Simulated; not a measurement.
N3+, configuration [He] 2s2. Method: scalar-relativistic Kohn-Sham, Wu-Cohen GGA, spin-unpolarised, spherical densities, finite nucleus; Fermi nuclear charge, rms radius 2.5582 fm; computed with a radial shooting solver on a logarithmic mesh with Libxc functionals.

Normalised radial functions P(r) = r R(r), r in bohr:

r             1s       2s
0.00719   0.2413   0.0667
0.007914  0.2643   0.0731
0.008781  0.2914   0.0806
0.009666  0.3188   0.0881
0.01073   0.3510   0.0970
0.01181   0.3834   0.1060
0.0131    0.4216   0.1165
0.01442   0.4597   0.1270
0.01587   0.5009   0.1384
0.01761   0.5489   0.1516
0.01939   0.5967   0.1647
0.02151   0.6523   0.1800
0.02368   0.7071   0.1950
0.02628   0.7704   0.2123
0.02892   0.8324   0.2292
0.03184   0.8977   0.2470
0.03533   0.9720   0.2671
0.03889   1.0436   0.2864
0.04315   1.1240   0.3078
0.0475    1.2003   0.3280
0.0527    1.2845   0.3500
0.05801   1.3626   0.3700
0.06386   1.4404   0.3894
0.07085   1.5227   0.4093
0.07799   1.5955   0.4260
0.08654   1.6692   0.4416
0.09526   1.7307   0.4530
0.1057    1.7880   0.4610
0.1164    1.8303   0.4636
0.1281    1.8605   0.4606
0.1421    1.8774   0.4499
0.1564    1.8765   0.4321
0.1736    1.8560   0.4030
0.1911    1.8178   0.3662
0.212     1.7549   0.3145
0.2334    1.6772   0.2554
0.2569    1.5813   0.1850
0.285     1.4590   0.0961
0.3138    1.3316   0.0031
0.3482    1.1819  -0.1083
0.3832    1.0371  -0.2191
0.4252    0.8785  -0.3447
0.4681    0.7353  -0.4628
0.5152    0.5998  -0.5792
0.5717    0.4660  -0.6988
0.6293    0.3576  -0.7985
0.6983    0.2583  -0.8891
0.7686    0.1839  -0.9518
0.8529    0.1215  -0.9924
0.9388    0.0790  -1.0017
1.033     0.0488  -0.9830
1.147     0.0272  -0.9321
1.262     0.0149  -0.8597
1.401     0.0072  -0.7591
1.542     0.0034  -0.6526
1.711     0.0014  -0.5316
1.883     0.0005  -0.4228
2.073     0.0002  -0.3229
2.3       0.0001  -0.2292
2.532     0.0000  -0.1585
2.809     0.0000  -0.0998
3.092     0.0000  -0.0611
3.431     0.0000  -0.0333
3.777     0.0000  -0.0176

1s: eigenvalue -450.11 eV, 0 radial nodes, <r> = 0.229 bohr, 90 % of the charge inside 0.410 bohr. 2s: eigenvalue -67.972 eV, 1 radial node at r = 0.315 bohr, <r> = 1.11 bohr, 90 % of the charge inside 1.71 bohr.

The calculation behind this took 0.04 s (wall time) on one thread (processor not recorded).
